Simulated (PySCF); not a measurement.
Run record: geometry optimisation, 3-bromopyridine 1-oxide (`c1c[n+]([O-])cc(Br)c1`).

Method: PBE0-D3(BJ)/def2-SVP geometry optimisation, gas phase (PySCF 2.14.0). Start geometry: GFN2-xTB. A driver script takes a list of jobs; this job's settings line and coordinates (Å) are shown.

Input:
```
{"job": {"xc": "PBE0", "basis": "def2-SVP", "d3": "d3bj", "grid": 2, "kind": "geom"}, "charge": 0, "multiplicity": 1}
O     -1.130979     2.381952    -0.109332
N     -0.623241     1.243185    -0.057856
C     -1.400244     0.132776     0.005349
C     -0.858376    -1.128437     0.062447
C      0.517071    -1.307593     0.057363
C      1.297750    -0.162784    -0.007029
Br     3.191397    -0.296115    -0.020134
C      0.723577     1.087061    -0.062604
H     -2.462715     0.318854     0.006359
H     -1.516598    -1.980924     0.111560
H      0.963161    -2.286506     0.100938
H      1.300396     1.997846    -0.113088
```

Output:
```
step   0  E = -2895.80081407  max force = 0.011961
step   1  E = -2895.80209072  max force = 0.003096
step   2  E = -2895.80211333  max force = 0.001175
step   3  E = -2895.80210975  max force = 0.001463
step   4  E = -2895.80212203  max force = 0.000275
optimisation converged
```

Energies in Eh; «max force» is the largest Cartesian gradient component in Eh/bohr.

Q: How much energy does the optimisation release, in kcal/mol?

A: E(step 0) − E(last step) = 0.001308 Eh, which is 0.8 kcal/mol.

Q: Give the first gradient maximum in eV/Å.

A: With 1 Eh/bohr = 51.422 eV/Å, 0.615 eV/Å.

Main results: final energy -2895.80212 Eh after 4 steps; dipole 3.25 D.

Q: Give the final coordinates.

A: 0.017 Å rms from the input after alignment:
```
atom  x, y, z in Å
O1    -1.9048    2.3117   -0.0776
N2    -1.3967    1.1745   -0.0241
C3    -2.1812    0.0509    0.0382
C4    -1.6240   -1.2106    0.0972
C5    -0.2423   -1.3922    0.0957
C6     0.5396   -0.2403    0.0322
Br7    2.4157   -0.3644    0.0236
C8    -0.0344    1.0179   -0.0264
H9    -3.2488    0.2655    0.0356
H10   -2.2950   -2.0704    0.1454
H11    0.2112   -2.3818    0.1415
H12    0.5214    1.9524   -0.0775
```

Q: Estimate the wall time. Hardware: one thread of an Arm Neoverse V1, no GPU, shared host. And the peak memory of the process?

A: About 53 s, with 0.74 GiB resident at the peak, the Python interpreter and its libraries included.
Labels such as C1 count atoms from 1, the log's own numbers from 0.
